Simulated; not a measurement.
All-electron atom: neutral nitrogen in [He] 2s2 2p3.

Method: Dirac Kohn-Sham, BLYP, spin-unpolarised, spherical densities, point nucleus; open shells fill j = l - 1/2 first; computed with a radial shooting solver on a logarithmic mesh with Libxc functionals.

Energy parts (hartree):
part                      energy
total                  -54.51903
kinetic                 54.43222
electron-nucleus      -128.21901
Hartree                 25.90240
exchange-correlation    -6.63464

Orbitals (lengths in bohr, moments of r in powers of bohr; r(90%) holds 90 % of the orbital's charge):
| orbital | occ. | eigenvalue (hartree) | r(90%) | small-component weight |
|---|---|---|---|---|
| 1s1/2 | 2 | -14.16120 | 0.412 | 5.87e-04 |
| 2s1/2 | 2 | -0.67773 | 2.12 | 6.37e-05 |
| 2p1/2 | 2 | -0.25988 | 2.61 | 4.90e-05 |
| 2p3/2 | 1 | -0.25916 | 2.62 | 4.89e-05 |

The highest occupied level is 2p3/2 at -7.052 eV. The density falls to 0.001 e/bohr^3 at r = 3.49 bohr.

The calculation behind this took 0.07 s of wall time on one thread of Intel Xeon Platinum 8375C. The host was shared, so the time is rough.
